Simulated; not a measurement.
Reactions of CH$_{7}$NSSi$_{2}$, SMILES `NC(=S)[SiH2][SiH3]`.

Calculated with an electronic-structure code (gas phase, PBE0-D4/def2-TZVP geometries, no zero-point term in ΔE). CBS: MP2 limit from def2 TZ/QZ plus the TZ coupled-cluster correction, frozen cores. This one scheme is used for every species, atoms too. For atomizations the MP2-based limit and the directly extrapolated one differ by several kJ/mol either way, and by 10 to 25 for some Ge, Se and Sn compounds, so smaller differences from it don't rank the levels. Double bonds are as drawn, so ΔE can hold a change between cis and trans. No spin–orbit coupling; open shells (•) take unrestricted orbitals. Spin–orbit coupling would lower the free atoms: a little for C, S, Si. Each species was taken in one conformer, which may not be the lowest.

Order these by ΔE at CCSD(T)/CBS, lowest first. (Estimate.)
A. `NC(=S)[SiH2][SiH3]` → `C[Si@@H]1S[Si@@H]1N`
B. `NC(=S)[SiH2][SiH3]` + `CC(O)[O][AlH2]` → `[AlH2][O][SiH2][SiH3]` + `CC(O)C(N)=S`
C. `NC(=S)[SiH2][SiH3]` + CH₃NH₂ → `CNC(N)=S` + disilane
D. `NC(=S)[SiH2][SiH3]` + `COB(O)F` → `COB(F)O[SiH3]` + `NC([SiH3])=S`
E. `NC(=S)[SiH2][SiH3]` → `S[SiH]1C[SiH2]N1`
F. `NC(=S)[SiH2][SiH3]` + `F/C=C\CF` → `F/C=C(\[SiH3])CF` + `NC([SiH3])=S`
G. `NC(=S)[SiH2][SiH3]` → C• + 7 H• + N• + S• + 2 Si•
H. `NC(=S)[SiH2][SiH3]` + `OC(O)O[SiH3]` → `NC(=S)[SiH2]O` + `OC([SiH3])O[SiH3]`

E (-2.95 eV), A (-2.55 eV), B (-1.46 eV), H (-0.95 eV), D (-0.84 eV), C (-0.12 eV), F (+0.06 eV), G (+40.63 eV).

Largest T1 diagnostic: 0.018, for `NC([SiH3])=S`.

Wall times of runs on species here (7 to 13 atoms): PBE0-D4/def2-TZVP relaxation (17 runs), 4.4 to 67 s each on 2 to 4 threads, plus one NVIDIA H100 GPU for one of the runs; PBE0-D4/def2-TZVP vibrational analysis (10 runs), 20 s to 3.6 min each on 2 to 4 threads. They ran on various AMD EPYC, Arm Neoverse and Intel Xeon processors (where recorded). Some hosts and some GPUs were shared with other jobs. The program was a development build.
